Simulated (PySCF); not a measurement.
Quadrupolar nuclei of `CO[C@@H](F)C(N)=O` in NMR

Compound: C3H6FNO2.
Geometry (GFN2-xTB, Å), atoms numbered from 1 in this order:
```xyz
13
C3H6FNO2 angstrom
C     -2.086   -0.179   -0.200
O     -0.702   -0.091   -0.505
C      0.085    0.314    0.538
F      0.175   -0.712    1.480
C      1.502    0.610    0.003
N      2.074   -0.473   -0.542
O      2.006    1.702    0.081
H     -2.265   -0.917    0.587
H     -2.473    0.794    0.117
H     -2.575   -0.492   -1.119
H     -0.314    1.184    1.084
H      2.994   -0.398   -0.944
H      1.576   -1.343   -0.600
```

Computed at PBE0/pcSseg-1 (PySCF, non-relativistic):

```tsv
atom	environment	nucleus	spin I	Q (b)	CQ = χzz (MHz)	η
O2	ether oxygen	17O	5/2	-0.0256	-11.652	0.848
N6	amide nitrogen	14N	1	0.02044	-4.509	0.054
O7	amide oxygen	17O	5/2	-0.0256	9.868	0.053
```

Problem. Work back to Vxx, Vyy and Vzz; CQ/MHz = 234.96 (Q/b)(Vzz/au).

Solution. Vxx = −Vzz(1 − η)/2 and Vyy = −Vzz(1 + η)/2, in au:

```
atom  Vxx (au)  Vyy (au)  Vzz (au)  Vzz (10²¹ V/m²)
  O2    -0.147    -1.790     1.937            18.82
  N6     0.444     0.495    -0.939            -9.12
  O7     0.777     0.864    -1.641           -15.94
```

Problem. PQ = |CQ|√(1 + η²/3), νQ = 3|CQ|/[2I(2I − 1)], ν0 = |g|·7.62259 MHz/T·B with g(17O) = −0.75752, g(14N) = 0.40376: values at 16.45 T?

Solution. 
```json
{"atom": "O2", "PQ (MHz)": "12.97", "νQ (MHz)": "1.748", "ν0 (MHz)": "94.99", "νQ/ν0": "0.018"}
{"atom": "N6", "PQ (MHz)": "4.511", "νQ (MHz)": "6.763", "ν0 (MHz)": "50.63", "νQ/ν0": "0.134"}
{"atom": "O7", "PQ (MHz)": "9.873", "νQ (MHz)": "1.480", "ν0 (MHz)": "94.99", "νQ/ν0": "0.016"}
```

For O2: PQ = 11.65 × 1.1135, νQ = 11.65 × 0.1500, ν0 = 5.7742 MHz/T × 16.45 T.

Problem. For half-integer spins with νQ below a tenth of ν0, find the second-order shift of the centre of gravity of the central transition at 16.45, 18.8 and 23.5 T.

Solution. δ = −(3/40)(PQ/ν0)² [I(I + 1) − 3/4]/[I²(2I − 1)²], in ppm:

| site | 16.45 T | 18.8 T | 23.5 T |
| --- | --- | --- | --- |
| 17O at O2 | -112 | -85.7 | -54.9 |
| 17O at O7 | -64.8 | -49.6 | -31.8 |

Problem. First-order 14N doublet splittings with the field along y and x of the gradient, (3/4)|CQ|(1 ± η)?

Solution. N6: 3.563 and 3.200 MHz.

Problem. In the extreme-narrowing limit, with isotropic tumbling and one correlation time, the quadrupolar linewidth goes as PQ². What relative widths follow for the 17O sites?

Solution. O2 1, O7 0.58, with O2 as 1.

The structure is a single GFN2-xTB conformer in the gas phase; no vibrational or solvent corrections. GFN2-xTB bond lengths can be off by several hundredths of an ångström, more for odd bonds, and the gradients follow them. The basis is small and wasn't made for field gradients, so the couplings can be 20 % off.

The PBE0/pcSseg-1 NMR shielding run behind this (13 atoms in its input) took 13 s of wall time on one thread of Arm Neoverse V2, with a peak memory of 0.7 GiB. The host was shared with other jobs.
